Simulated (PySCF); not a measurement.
# MH for M along the halogens

CCSD(T) with double-zeta basis sets in PySCF, for the lowest determinant that a PBE0 search found; no spin–orbit coupling. De refers to high-spin ground-configuration atoms.

```
 M                        basis  reference, frozen orbitals  state (unpaired electrons)  Re (Å)  ωe (cm⁻¹)  De (eV)
 F                    def2-SVPD                      RHF, 1      singlet (closed shell)   0.923       4116     5.90
Cl  aug-cc-pVDZ/aug-cc-pV(D+d)Z                      RHF, 5      singlet (closed shell)   1.287       2985     4.42
Br   aug-cc-pVDZ/aug-cc-pVDZ-PP                      RHF, 4      singlet (closed shell)   1.426       2657     3.86
 I                   x2c-SVPall                     RHF, 18      singlet (closed shell)   1.610       2334     3.20
At                     def2-SVP                      RHF, 4      singlet (closed shell)   1.704       2134     2.87
```

The shortest bond is that of HF (0.923 Å), the longest that of HAt (1.704 Å). HF is bound most strongly (5.90 eV) and HAt least (2.87 eV).

The rows differ in basis set, which adds steps of its own.

Down a group the atoms grow and get heavier, so bonds lengthen and wavenumbers fall; this series shows no clear exception.

Correlated steps freeze the inner cores (1 to 18 orbitals); shallow outer-core shells are correlated. Correlated levels converge slowly with the basis: in double zeta they bind strong bonds too weakly, by up to about 1 eV, and carry superposition errors of some tenths. Spin–orbit coupling is left out, which matters for elements this heavy, above all for dissociation energies. Where the molecule has an RHF reference, its open-shell atoms are computed with UHF.
